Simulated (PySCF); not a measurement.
## Spectroscopy problems

- PBE0-D3(BJ)/def2-SVP geometry
- J couplings at B3LYP/pcJ-1 (pcSseg-1 on Br)
- GIAO PBE0/pcSseg-1 shieldings
- code: PySCF 2.14.0 with density-fitted response routines
- one conformer, equivalent nuclei averaged, no relativistic terms, no solvent model

Scale: $^{1}$H (31.27 ppm) and $^{13}$C (184.41 ppm) against TMS (reference shieldings calculated alike). Multiplet labels drop J under 1 Hz and among equivalent protons, and merge close values. Unscaled 3J(H,H) run several per cent high. Splittings of carbon signals by F and P are missing where no couplings were computed. Where no couplings were computed, multiplicities follow the n + 1 count of equivalent neighbours, and m marks all less simple cases (inequivalent or close neighbours, rings, F or P nearby). One-bond C–F couplings are unscaled and too large by tens of Hz. Couplings to H on boron are left out. Carbons bonded to boron are broad in practice. Shifts are as computed. Against solution values, carbons near 30 ppm lie about +2 ppm off and those near 130 ppm about +5 ppm (rms about the fit 1.9 ppm; single classes can miss by 10 ppm). Of 1328 compounds with measured shifts, 309 miss one by over three times the rms of a fit or turn the order of signals round; such compounds aren't used in these exercises. Signals without a measured value on file couldn't be tested in this way; 1H shifts scatter by 0.2 ppm about their fit, and single ones miss by 0.5 ppm. Spin–orbit coupling, which shields carbons bonded to Br, is absent.

Task: C5H6F3PSi. $^{1}$H NMR (300 MHz, computed): δ 8.15 (m, 1H), 5.63 (m, 1H), 5.56 (m, 1H), 4.49 (m, 3H). $^{13}$C{$^{1}$H} NMR (computed): δ 183.9 (C), 168.3 (C), 147.2 (C), 146.0 (CH), 127.9 (CH2). Give a structure.

Result: SMILES C(/C=C)([SiH3])=P/C(F)=C(F)F. 5 carbon signals for 5 carbons: no two carbons are equivalent. Carbon types of the structure: 3 × C, 1 × CH, 1 × CH2, leaving 3 H on heteroatoms. δC 183.9: carbon double-bonded to a heavier main-group atom. δC 168.3, 147.2: fully substituted alkene carbon. δC 146.0: alkene CH; an sp2 carbon of a C=C bond. δC 127.9: terminal =CH2 carbon; as expected for a trigonal carbon in a double bond.

The shifts were computed for this structure.

Task: CHBBrF3O. $^{1}$H NMR (300 MHz, computed): δ 6.12 (br, 1H). $^{13}$C{$^{1}$H} NMR (computed): δ 126.4 (C, q, J = 337.7 Hz). Identify the compound.

Result: `FC(F)(F)OBBr`. Carbon types of the structure: 1 × C, leaving 1 H on heteroatoms. δC 126.4: CF3 carbon; 4 electronegative neighbours deshield it. δH 6.12: hydrogen on a boron bonded to Br, O.

The shifts were computed for this structure.

Cost: 3 timed runs behind this (inputs of 8 to 16 atoms) took 20 to 64 s of wall time each, on one thread of Arm Neoverse V1. The hosts were shared, so the times are rough.
